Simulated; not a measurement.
All-electron atom: Mc8+ in [Rn] 5f13 6d8 (not the ground configuration). Calculated with a radial shooting solver on a logarithmic mesh with Libxc functionals: scalar-relativistic Kohn-Sham, LDA (Slater exchange, Perdew-Wang correlation), spin-polarised, spherical densities, finite nucleus; open shells are filled with parallel spins first (spin-orbit coupling, left out, can overturn this in heavy ions); Fermi nuclear charge, rms radius 6.1 fm (estimated from 0.836 A^(1/3) + 0.57 fm).

X-ray form factor f0, the Fourier transform of the density (f0(0) = 107):

| sin(theta)/lambda (1/angstrom) | f0 (electrons) |
|---|---|
| 0.05 | 106.299 |
| 0.1 | 104.270 |
| 0.15 | 101.118 |
| 0.2 | 97.134 |
| 0.25 | 92.642 |
| 0.3 | 87.942 |
| 0.4 | 78.818 |
| 0.5 | 70.843 |
| 0.6 | 64.192 |
| 0.8 | 53.897 |
| 1 | 46.169 |
| 1.25 | 38.948 |
| 1.5 | 33.646 |
| 2 | 25.898 |

The run behind this needed 0.53 s of wall time on one thread (processor not recorded).
